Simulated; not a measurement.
Reactions of C$_{5}$H$_{8}$O$_{2}$, SMILES `C=CCOC(C)=O`.

Isolated molecules relaxed with PBE0-D4/def2-TZVP; ΔE leaves out vibrations. CCSD(T)/CBS adds triple-zeta CCSD(T) − MP2 to the extrapolated MP2 energy (def2 sets, frozen cores). This one scheme is used for every species. Functionals use def2-TZVPP. Scalar relativity is left out up to krypton. Each species was taken in one conformer, which may not be the lowest.

| reaction | MP2/CBS(def2) (eV) | PBE-D4 (eV) | r2SCAN-D4 (eV) | CCSD/CBS(def2) (eV) |
| --- | --- | --- | --- | --- |
| `C=CCOC(C)=O` + `N=C[SiH3]` → `C/N=C\[SiH3]` + `C=CCOC=O` | 0.51 | 0.41 | 0.47 | 0.53 |
| `C=CCOC(C)=O` + trisilane → `C=C[SiH]([SiH3])[SiH3]` + `COC(C)=O` | -0.27 | -0.24 | -0.24 | -0.23 |
| `C=CCOC(C)=O` + H₂ → propene + acetic acid | -1.01 | -1.00 | -1.00 | -1.07 |
| `C=CCOC(C)=O` + NH₃ → `CC(N)=O` + `C=CCO` | 0.12 | 0.06 | 0.10 | 0.12 |
| `C=CCOC(C)=O` + `[CH3][Zn][NH2]` → `C=C[NH][Zn][CH3]` + `COC(C)=O` | 0.08 | -0.05 | -0.04 | 0.08 |
| `C=CCOC(C)=O` + `CB(O)F` → `CB(F)OC(C)=O` + `C=CCO` | 0.50 | 0.48 | 0.48 | 0.46 |
| `C=CCOC(C)=O` + `NCCN` → `CNCCN` + `C=CCOC=O` | 0.58 | 0.53 | 0.57 | 0.57 |
| `C=CCOC(C)=O` + HCl → `C=CCCl` + acetic acid | -0.21 | -0.21 | -0.17 | -0.17 |
| `C=CCOC(C)=O` → `CC(=O)CC(C)=O` | -0.36 | -0.41 | -0.38 | -0.31 |

Give the CCSD(T)/CBS values in the same order. (An estimate is asked.)

The calculation gave: 0.52, -0.23, -1.01, 0.15, 0.08, 0.47, 0.57, -0.16, -0.31 eV.

Largest T1 diagnostic: 0.015, for `CC(=O)CC(C)=O`.

Wall times of runs on species here (2 to 15 atoms): PBE-D4/def2-TZVPP single point (22 runs), 0.1 to 3.9 s each on 2 to 8 threads, plus one NVIDIA H100 GPU for 3 of the runs; PBE0-D4/def2-TZVP vibrational analysis (19 runs), 0.15 s to 3.7 min each on 2 to 8 threads. They ran on various AMD EPYC, Arm Neoverse and Intel Xeon processors (where recorded). Some hosts and some GPUs were shared, so the times are rough. The program was a development build.
